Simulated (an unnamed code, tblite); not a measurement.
Forces on cis-NiCl2(SeMe2)2 (C₄H₁₂Cl₂NiSe₂) at its PBE-D4/def2-SVP geometry. Total charge 0; singlet.

The xTB rows come from tblite. Single mean-field runs in def2-TZVP are fitted with def2-universal-jkfit. The restricted singlet is unstable towards broken spin symmetry in Hartree–Fock (as tested in another run); at PBE-D4/def2-TZVP, r2SCAN-D4/def2-TZVP this wasn't settled. The order of the spin states hangs on the level: the triplet lies 0.82 eV below the singlet at PBE0-D4/def2-TZVP, but 0.64 eV above it at GFN2-xTB.

GFN2-xTB (tblite), largest force 1.24 eV/Å:

```xyz
21
positions Å, forces eV/Å
Ni   -0.099   -0.790   -0.206   -0.148   -1.193   -0.308
Cl   -1.075   -1.853   -1.854    0.399    0.457    0.673
Cl    0.505   -2.705    0.669   -0.246    0.799   -0.352
Se    0.884    0.357    1.552    0.325   -0.499    0.540
C     2.675   -0.433    1.690    0.130    0.054   -0.052
C     0.123   -0.527    3.130   -0.127    0.038    0.082
H     2.547   -1.529    1.599    0.154    0.559    0.118
H     3.125   -0.127    2.654   -0.216   -0.218   -0.508
H     3.268   -0.035    0.846   -0.234   -0.232    0.443
H     0.188   -1.617    2.946   -0.014    0.557    0.209
H     0.683   -0.203    4.027   -0.304   -0.230   -0.463
H    -0.933   -0.205    3.200    0.524   -0.193    0.032
Se   -0.683    1.254   -1.132   -0.395   -0.093   -0.691
C    -2.596    1.067   -1.526   -0.114    0.040    0.078
C    -0.052    1.088   -2.983    0.129    0.041   -0.059
H    -2.731    0.066   -1.982   -0.012    0.564    0.174
H    -2.904    1.893   -2.194    0.126   -0.474    0.323
H    -3.131    1.134   -0.561    0.199   -0.034   -0.509
H    -0.379    0.093   -3.343    0.158    0.566    0.086
H    -0.467    1.923   -3.579    0.212   -0.482    0.273
H     1.052    1.149   -2.953   -0.546   -0.029   -0.089
```

PBE-D4/def2-TZVP (unnamed code), largest force 0.44 eV/Å:

```
Ni -0.051 -0.420 -0.107
Cl 0.044 0.041 0.072
Cl -0.035 0.076 -0.049
Se 0.081 0.046 0.159
C 0.260 -0.115 -0.013
C -0.146 -0.130 0.219
H 0.069 0.343 0.054
H -0.155 -0.082 -0.272
H -0.172 -0.114 0.240
H -0.012 0.347 0.098
H -0.145 -0.087 -0.283
H 0.313 -0.093 -0.021
Se -0.055 0.124 -0.111
C -0.276 -0.055 -0.030
C 0.115 -0.040 -0.259
H 0.016 0.332 0.121
H 0.113 -0.231 0.185
H 0.153 -0.018 -0.270
H 0.101 0.335 0.082
H 0.102 -0.238 0.193
H -0.321 -0.019 -0.007
```

r2SCAN-D4/def2-TZVP (unnamed code), largest force 0.62 eV/Å:

```
Ni -0.066 -0.536 -0.137
Cl 0.095 0.088 0.159
Cl -0.068 0.168 -0.100
Se 0.185 -0.117 0.332
C 0.301 -0.165 -0.034
C -0.184 -0.183 0.240
H 0.102 0.600 0.086
H -0.266 -0.137 -0.479
H -0.298 -0.197 0.422
H -0.018 0.602 0.149
H -0.259 -0.145 -0.488
H 0.539 -0.160 -0.035
Se -0.183 0.093 -0.334
C -0.329 -0.099 -0.033
C 0.140 -0.083 -0.306
H 0.046 0.572 0.218
H 0.196 -0.403 0.333
H 0.268 -0.030 -0.477
H 0.169 0.573 0.159
H 0.187 -0.411 0.337
H -0.557 -0.030 -0.013
```

Wall-clock times with 21 atoms in the input: PBE-D4/def2-TZVP single point in the unnamed code, 2.7 s on one NVIDIA H100 GPU, with 2 threads; r2SCAN-D4/def2-TZVP single point in the unnamed code, 3.7 s on one NVIDIA H100 GPU, with 2 threads. They ran on 2 threads of AMD EPYC 7R13, plus one NVIDIA H100 GPU. Each time covers all that its run computed. The hosts and some GPUs were shared, and the unnamed code was a development build.
